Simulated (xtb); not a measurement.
ClMg, doublet, geometry from GFN2-xTB (such geometries of metal compounds can be far from the true shape) (the spin is typed, not shown lowest).

The xtb input:
```
$ xtb mol.xyz --gfn 2 --uhf 1 --grad --json

# file mol.xyz
2

Mg    -0.00000000    -0.00000000    -1.26784659
Cl     0.00000000     0.00000000     0.89495053
```

**Question.** What does this run give for the dipole moment, partial charges in atom order?

**Answer.** 
| Item | Value |
|---|---|
| dipole moment | 4.54 D |
| partial charges in atom order | Mg1 0.37, Cl2 -0.37 |
